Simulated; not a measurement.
The numbers below are computed, except where a source is named.
Po65+, configuration [Ar] 3d1.

Level of theory: Dirac Kohn-Sham, BLYP, spin-unpolarised, spherical densities, finite nucleus; open shells fill j = l - 1/2 first; Fermi nuclear charge, rms radius 5.5628 fm (a radial shooting solver on a logarithmic mesh with Libxc functionals).

Energy parts (eV):
part                       energy
total                  -477937.03
kinetic                 579471.58
electron-nucleus      -1102876.40
Hartree                  51464.14
exchange-correlation     -5996.35

Orbitals (lengths in bohr, moments of r in powers of bohr; r(max) is where P^2 peaks; r(90%) holds 90 % of the orbital's charge):
orbital,occ.,eigenvalue (eV),<1/r>,<r^2>,r(90%),r(max)
1s1/2,2,-98188.93,105.1,0.0003356,0.0285,0.009479
2s1/2,2,-21789.68,26.32,0.004939,0.101,0.05530
2p1/2,2,-21194.85,26.24,0.003456,0.0879,0.04027
2p3/2,4,-18702.55,20.68,0.004587,0.0996,0.04811
3s1/2,2,-8472.212,10.30,0.02886,0.232,0.1506
3p1/2,2,-8241.312,10.21,0.02574,0.223,0.1394
3p3/2,4,-7594.388,8.710,0.03054,0.241,0.1536
3d3/2,1,-7277.001,8.574,0.02231,0.213,0.1171
3d5/2,0,-7131.472,8.245,0.02356,0.218,0.1210

The highest occupied level is 3d3/2 at -7277.0 eV. For comparison, the ionisation energy in NIST's Atomic Spectra Database is 7350 eV (theoretical). In exact Kohn-Sham theory the highest level is minus the ionisation energy; the functional's error, spin-orbit coupling or QED terms that a run lacks, the filling of open shells and the uncertainty of a tabulated value can all part the two.

Beside tabulated values, note that spin-unpolarised runs miss the spin-polarisation part of the exchange energy of open shells.

Run time: the run behind this took 0.06 s (wall time) on one thread (processor not recorded).
